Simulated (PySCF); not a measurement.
# Telling isomers of C$_{7}$H$_{4}$F$_{3}$OP apart by NMR

[PySCF 2.14: GIAO PBE0/pcSseg-1 shieldings; geometry from GFN2-xTB; no solvent model; non-relativistic Hamiltonian; rapidly exchanging positions averaged; one computed conformer]

Chemical shifts δ = σref − σ; 1H (σ = 31.72 ppm), 13C (σ = 186.93 ppm) against TMS, all at this level. Splittings of carbon signals by F and P are missing where no couplings were computed. Where no couplings were computed, multiplicities follow the n + 1 count of equivalent neighbours, and m marks all less simple cases (inequivalent or close neighbours, rings, F or P nearby). Shifts are as computed. Against solution values, carbons near 30 ppm lie about +3 ppm off and those near 130 ppm about +5 ppm. Of 1211 compounds with measured shifts, 218 miss one by over three times the rms of a fit or turn the order of signals round; such compounds aren't used in these exercises.

(1) Tabulate the signals of `C#Cc1pc(C(F)(F)F)oc1C`, `FC(F)(F)C1=CP1c1ccco1` and their relative energies.

(2) What is the quickest way to tell C#Cc1pc(C(F)(F)F)oc1C from FC(F)(F)C1=CP1c1ccco1?

Results:

(1) 
```tsv
SMILES	carbon types	δC	δH	E rel. (kcal/mol)
C#Cc1pc(C(F)(F)F)oc1C	5×C 1×CH 1×CH3	189.4, 173.4, 130.6, 128.8, 98.1, 80.2, 17.3	3.44 (s, 1H), 2.80 (s, 3H)	0.0
FC(F)(F)C1=CP1c1ccco1	3×C 4×CH	161.7, 152.4, 133.0, 132.4, 131.3, 126.4, 118.2	8.42 (m, 1H), 7.63 (m, 1H), 7.23 (m, 1H), 6.63 (m, 1H)	4.6
```

Energies are electronic energies at PBE0/pcSseg-1 on these geometries, without zero-point or thermal terms, each for the one conformer computed, which needn't be the lowest.

(2) Both give the same number of carbon signals, but DEPT or the intensities differ. The first has a methyl carbon on an aromatic ring (CH3) at 17.3 ppm, the second an aromatic CH next to the ring oxygen at 152.4 ppm. Their most deshielded carbons lie at 189.4 and 161.7 ppm. In the proton spectra the most deshielded non-exchanging signals are 3.44 (s, 1H) and 8.42 (m, 1H).

Of two timed runs behind this (PBE0/pcSseg-1 NMR shielding; inputs of 16 atoms), the shorter needed 63 s of wall time and the longer 2.1 min, on one thread of Arm Neoverse V1 (where recorded). Some hosts were shared with other jobs, which can slow a run.
